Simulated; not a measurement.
Harmonic frequencies (cm⁻¹) at PBE0-D4/def2-TZVP from the program: 65, 80, 97, 124, 220, 299, 361, 416, 524, 561, 582, 685, 715, 766, 959, 1146, 1176, 1212, 1215, 1250, 1292, 1435, 1437, 1442, 1469, 1477, 1495, 1887, 2948, 2962, 3005, 3032, 3036, 3104, 3128, 3131.

Each molecule was computed in one conformer, which needn't be the lowest.

Question: Which molecule is it?
A. `CC(C)[O][AlH2]`
B. `[CH3][Al]([CH3])[CH2]O`
C. `CO[CH2][AlH][CH3]`
D. `C[CH](C)[AlH][OH]`

Answer: C.

Wall times of runs on species here: PBE0-D4/def2-TZVP vibrational analysis (4 runs), 3.1 to 4.5 min each. They ran on 4 threads of various AMD EPYC, Arm Neoverse and Intel Xeon processors (where recorded). Some shared hosts; development build.
